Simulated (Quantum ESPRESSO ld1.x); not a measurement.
The numbers below are computed, except where a source is named.
Pu LXI, configuration [Ar] 3d10 4s2 4p4. Level of theory: scalar-relativistic Kohn-Sham, LDA (Slater exchange, Perdew-Wang correlation), spin-polarised, spherical densities, point nucleus; open shells are filled with parallel spins first (ld1.x of Quantum ESPRESSO 7.5).

Normalised radial functions P(r) = r R(r), r in bohr:

```
   r/bohr * 3p down (the largest magnitude, 2.86, reaches the edge; | marks zero)
0.0006787                             *
 0.000856                             *
 0.001088                             *
 0.001372                             *
 0.001744                             |*
 0.002218                             |*
 0.002797                             |*
 0.003555                             | *
 0.004484                             | *
   0.0057                             |  *
 0.007188                             |    *
 0.009138                             |     *
  0.01162                             |       *
  0.01465                             |          *
  0.01862                             |             *
  0.02349                             |               *
  0.02986                             |                *
  0.03796                             |              *
  0.04787                             |         *
  0.06085                             |*
  0.07674                   *         |
  0.09756        *                    |
    0.124  *                          |
   0.1564   *                         |
   0.1988          *                  |
   0.2508                   *         |
   0.3188                         *   |
    0.402                            *|
    0.511                             *
   0.6497                             *
   0.8193                             *
```

3p down: eigenvalue -8116.7 eV, 1 radial node at r = 0.0626 bohr, <r> = 0.145 bohr, 90 % of the charge inside 0.216 bohr.

Timing: the run behind this took 0.82 s of wall time on one thread of Intel Xeon at 2.6 GHz. The host was shared with other jobs, which can slow a run.
